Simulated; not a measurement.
The numbers below are computed, except where a source is named.
Neutral magnesium, 12 electrons, occupied as [Ne] 3s2 (the NIST ground configuration).

Code: a radial shooting solver on a logarithmic mesh with Libxc functionals. Model: scalar-relativistic Kohn-Sham, LB94 model potential, spin-polarised, spherical densities, finite nucleus; Fermi nuclear charge, rms radius 3.057 fm.

Energy parts (eV):
kinetic: 5506.888
electron-nucleus: -13150.355
Hartree: 2642.053
(The LB94 potential has no energy functional, so no total or exchange-correlation energy is given.)

Orbitals (lengths in bohr, moments of r in powers of bohr; r(max) is where P^2 peaks):
| orbital | occ. | eigenvalue (eV) | r(max) |
|---|---|---|---|
| 1s | 2 | -1294.937 | 0.08514 |
| 2s | 2 | -88.6154 | 0.5486 |
| 2p | 6 | -55.9257 | 0.4751 |
| 3s | 2 | -7.8773 | 2.361 |
| 3p | 0 | -4.1652 | 3.400 |
| 3d | 0 | -1.4744 | 7.106 |
| 4s | 0 | -2.2638 | 7.479 |
| 4f | 0 | -0.6822 | 18.39 |

The highest occupied level is 3s at -7.877 eV. Summed over all electrons, <r^2> = 25.75 bohr^2, which gives a Langevin (diamagnetic) susceptibility term of -20.4 x 10^-6 cm^3/mol. The density falls to 0.001 e/bohr^3 at r = 4.42 bohr.

The calculation behind this took 3.1 s (wall time) on one thread (processor not recorded).
